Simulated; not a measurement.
Reactions of BH7O2Si2, SMILES `O[SiH2]BO[SiH3]`.

Gas-phase electronic energies from the program, PBE0-D4/def2-TZVP geometries. CCSD(T)/CBS is the MP2 limit (def2-TZVPP, def2-QZVPP) plus CCSD(T) − MP2 in def2-TZVPP, frozen cores. This one scheme is used for every species. Functionals use def2-TZVPP. def2 core potentials past Kr. For I, Se outer-core shells are correlated without core-valence functions, which leaves a few kJ/mol of doubt a bond. Scalar relativity is left out up to krypton. One conformer a species, not always the lowest.

```tsv
reaction	PBE-D4 (kcal/mol)	PBE0-D4 (kcal/mol)	CCSD(T)/CBS(def2) (kcal/mol)
`O[SiH2]BO[SiH3]` + H–F → `FBO[SiH3]` + silanol	-41.7	-42.9	-43.9
`O[SiH2]BO[SiH3]` + `BN` → `BN[SiH2]O` + `BO[SiH3]`	-16.9	-18.6	-21.8
`O[SiH2]BO[SiH3]` + `CCCSC` → `CSBO[SiH3]` + `CCC[SiH2]O`	-34.2	-34.9	-35.0
`O[SiH2]BO[SiH3]` + HI → `O[SiH2]I` + `BO[SiH3]`	-27.5	-28.9	-30.3
`O[SiH2]BO[SiH3]` → `BO[SiH3]` + `O[SiH]`	37.4	39.8	36.4
`O[SiH2]BO[SiH3]` + NH₃ → `NBO[SiH3]` + silanol	-34.8	-36.1	-36.6
`O[SiH2]BO[SiH3]` + `BF` → `B[SiH2]O` + `FBO[SiH3]`	-3.2	-4.1	-3.9
`O[SiH2]BO[SiH3]` + `C[Se]CO` → `OCBO[SiH3]` + `C[Se][SiH2]O`	-26.3	-28.6	-29.4
`O[SiH2]BO[SiH3]` + HCl → `[SiH3]OBCl` + silanol	-29.7	-30.6	-31.5
`O[SiH2]BO[SiH3]` + H₂ → `BO[SiH3]` + silanol	-8.3	-10.2	-11.7
```

Largest T1 diagnostic: 0.016, for `O[SiH]`.

Wall-clock times of runs on species here (2 to 15 atoms): PBE-D4/def2-TZVPP single point (23 runs), 0.1 to 12 s each; PBE0-D4/def2-TZVP relaxation (23 runs), 0.15 s to 1.9 min each. They ran on 2 to 4 threads of various AMD EPYC, Arm Neoverse and Intel Xeon processors (where recorded). Some hosts were shared, and the program was a development build.
